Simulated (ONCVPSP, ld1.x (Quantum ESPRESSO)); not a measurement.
**Pseudopotentials across the periodic table**

Generated with ld1.x 7.5 (TM, RRKJ, ultrasoft, PAW), atompaw 4.2 or ONCVPSP 4.0.1. The cutoff is in Ry: for ld1.x and atompaw files where the sum of valence levels is converged to 10 mRy in a Bessel basis, for ONCV files where the hardest occupied wave has 1 mHa per electron of residual kinetic energy. The error is the largest all-electron minus pseudo excitation energy over each file’s own four to seven test configurations (ionisations up to +4, promotions, holes and added fractions of an electron), all of which were solved. The labels leave out finer settings (local radius, basis sizes, second energies), which also bear on the numbers. Spin-polarised tests are not counted. The rows are a selection from randomly drawn settings: files with unsolved tests, undetermined cutoffs or missed reference levels are left out.

A true bound ghost makes a file unfit for plane-wave use even where its test errors are small: the radial tests pick states by their node count and pass the ghost by.

| element | potential | cutoff (Ry) | largest error (meV) | bound ghosts |
| --- | --- | --- | --- | --- |
| N | ONCV, PBE, scalar-relativistic, rc 1.05/2.30/1.90 (spd), local smoothed, core correction yes, reference 2s2 2p3, qcut 4.9/6.8/4.7, projectors 2/2/2 | 256 | +2539 | none |
| Ge | ONCV, PBEsol, scalar-relativistic, rc 1.75/1.75 (sp), local s, core correction yes, reference 4s2 4p2, qcut 4.2/4, projectors 0/1 | 17 | -705 | none |
| Zr | ONCV, PBEsol, scalar-relativistic, rc 1.75/2.20/3.10 (spd), local smoothed, core correction no, reference 4s2 4p6 4d2 5s2, qcut 5.6/7.9/6, projectors 2/2/1 | 32 | +16 | none |
| Pd | ONCV, PBE, scalar-relativistic, rc 1.10/1.00/1.75 (spd), local smoothed, core correction yes, reference 4s2 4p6 4d9.75, qcut 7.5/9.4/7, projectors 2/2/2 | 155 | -164 | none |
| Sn | ONCV, revPBE, scalar-relativistic, rc 1.35/1.40/1.10 (spd), local d, core correction yes, reference 4s2 4p6 4d10 5s1 5p3, qcut 8.7/8.5/10, projectors 2/3/0 | 86 | -264 | none |
| Sb | TM, PBE, fully relativistic, rc 1.40/2.10/1.80 (spd), local d, core correction no, reference 5s1.5 5p3.5 | 40 | +106 | s, p3/2, p1/2 |
| Ce | ONCV, PBEsol, scalar-relativistic, rc 2.30/2.70/2.50/1.70 (spdf), local smoothed, core correction yes, reference 4f1 5s2 5p6 5d1 6s2, qcut 6.3/4/3.2/11.3, projectors 2/2/3/3 | 97 | -3.8 | none |
| Ho | ONCV, PBE, scalar-relativistic, rc 1.20/2.25/3.05/2.70 (spdf), local smoothed, core correction yes, reference 5s2 5p6 5d1, qcut 5/7.6/4.7/4.5, projectors 3/2/2/1 | 136 | -35 | s |
| Cm | ONCV, BLYP, non-relativistic, rc 2.50/2.75/1.15/1.55 (spdf), local smoothed, core correction yes, reference 5d10 5f7 6s2 6p6 6d1 7s1.5, qcut 5.7/4.6/13.6/9.1, projectors 2/2/2/3 | 97 | +135 | s, p |

(1) Fill in the row for Ta: TM, Wu–Cohen, scalar-relativistic, rc 2.35/4.20/2.85 (spd), local p, core correction no, reference 5d3 6s2 6p0.

Answers

(1) cutoff 21 Ry, largest error -214 meV, bound ghosts: none.

Run times: 10 timed runs behind this took 1.7 to 16 s of wall time each (median 4.6 s), on one thread (processor not recorded).
